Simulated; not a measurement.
A set of 12 reactions (ligand exchange), with CCSD(T)/CBS values in kJ/mol:

```tsv
reaction	ΔE
`[SiH3][SnH2][Cl]` + `OC1[SiH2]S1` → `[SiH3]OC1[SiH2]S1` + `[Cl][SnH3]`	-46.5
`OB[O][SnH3]` + `OC(F)(F)F` → `FC(F)(F)[O][SnH3]` + `OBO`	-10.8
`NC[SiH2]Cl` + `CN[SiH2]O` → `CN([SiH2]O)[SiH2]Cl` + CH₃NH₂	-71.9
`O[Si](F)(Cl)Cl` + H₂Te → `O[Si](F)(Cl)[TeH]` + HCl	41.9
`N[Si@H](Cl)O[Si@@H](N)O` + CH₃OH → `CO[SiH](N)O` + `N[SiH](O)Cl`	19.5
`CN([SiH2]Cl)[SiH2]Cl` + `CO[SiH2]S` → `CO[SiH2]S[SiH2]Cl` + `CN[SiH2]Cl`	-3.8
`C[NH][Ga]([Cl])[Cl]` + H₂S → `C[NH][Ga]([SH])[Cl]` + HCl	27.0
`CC[S][SnH3]` + `OCO` → `OC[O][SnH3]` + `CCS`	50.6
`COB(Br)OC` + NH₃ → `COB(N)Br` + CH₃OH	23.5
`[SiH3][SnH2][Cl]` + `N=C=O` → `O=C=[N][SnH2][Cl]` + SiH₄	-21.0
`CSB(O)F` + `CNC` → `CN(C)B(O)F` + CH₃SH	-39.8
`F[B](Cl)[GeH3]` + HCl → `Cl[B](Cl)[GeH3]` + H–F	47.7
```

Isolated molecules relaxed with PBE0-D4/def2-TZVP; ΔE leaves out vibrations. CCSD(T)/CBS adds triple-zeta CCSD(T) − MP2 to the extrapolated MP2 energy (def2 sets, frozen cores). This one scheme is used for every species. DFT in def2-TZVPP. B3LYP here is the variant with VWN-RPA as its local correlation; programs differ in this. Elements past krypton have def2 core potentials. For Br, Ga, Ge, Sn, Te outer-core shells are correlated without core-valence functions, which leaves a few kJ/mol of doubt a bond. Scalar relativity is left out up to krypton. One conformer a species, not always the lowest.

Task: Give the mean, mean absolute and largest difference (level minus CCSD(T)/CBS, kJ/mol) for: B3LYP-D4, ωB97X-V, ωB97M-V, PBE, r2SCAN, PBE0, B3LYP, HF/def2-TZVPP, SCS-MP2/def2-TZVPP, CCSD/def2-TZVPP, HF/def2-QZVPP, MP2/def2-QZVPP, HF/CBS(def2), MP2/CBS(def2). (An estimate is asked.)

Result: the program gave:
```json
{"level": "B3LYP-D4", "mean": "0.6", "mean absolute": "2.7", "largest": "9.2"}
{"level": "ωB97X-V", "mean": "0.8", "mean absolute": "3.7", "largest": "9.8"}
{"level": "ωB97M-V", "mean": "1.0", "mean absolute": "3.2", "largest": "9.0"}
{"level": "PBE", "mean": "3.2", "mean absolute": "8.0", "largest": "20.0"}
{"level": "r2SCAN", "mean": "1.8", "mean absolute": "4.2", "largest": "8.7"}
{"level": "PBE0", "mean": "2.9", "mean absolute": "6.3", "largest": "14.7"}
{"level": "B3LYP", "mean": "2.2", "mean absolute": "5.5", "largest": "15.8"}
{"level": "HF/def2-TZVPP", "mean": "1.3", "mean absolute": "10.2", "largest": "24.3"}
{"level": "SCS-MP2/def2-TZVPP", "mean": "-1.2", "mean absolute": "4.4", "largest": "-12.6"}
{"level": "CCSD/def2-TZVPP", "mean": "0.8", "mean absolute": "3.9", "largest": "8.9"}
{"level": "HF/def2-QZVPP", "mean": "1.1", "mean absolute": "10.9", "largest": "25.2"}
{"level": "MP2/def2-QZVPP", "mean": "-1.6", "mean absolute": "2.4", "largest": "-6.1"}
{"level": "HF/CBS(def2)", "mean": "1.1", "mean absolute": "11.0", "largest": "25.4"}
{"level": "MP2/CBS(def2)", "mean": "-1.7", "mean absolute": "2.8", "largest": "-8.7"}
```

The largest T1 diagnostic in the set is 0.018, for `N=C=O` (customary mark 0.02).

CCSD(T)/CBS is a level of theory with its own doubt, and the functionals carry their triple-zeta basis error, so these figures describe this set and don't rank the functionals.

Wall-clock times of runs on species here (2 to 14 atoms): PBE0-D4/def2-TZVPP single point (44 runs), 0.15 to 15 s each on 2 to 4 threads, plus one NVIDIA H100 GPU for 6 of the runs; wB97X-V/def2-TZVPP single point (44 runs), 0.4 to 22 s each on 2 to 4 threads, plus one NVIDIA H100 GPU for 6 of the runs; wB97M-V/def2-TZVPP single point (44 runs), 0.55 to 34 s each on 2 to 4 threads, plus one NVIDIA H100 GPU for 6 of the runs; CCSD(T)/def2-QZVPP single point (12 runs), 0.75 to 87 s each on 2 to 4 threads, plus one NVIDIA H100 GPU for 3 of the runs; CCSD(T)/def2-TZVPP single point (44 runs), 0.25 s to 6.6 min each on 2 to 4 threads, plus one NVIDIA H100 GPU for 8 of the runs; PBE0-D4/def2-TZVP vibrational analysis (33 runs), 1.2 s to 6.8 min each on 2 to 4 threads, plus one NVIDIA H100 GPU for 3 of the runs. They ran on various AMD EPYC, Arm Neoverse and Intel Xeon processors (where recorded). Some hosts and some GPUs were shared, and the program was a development build.
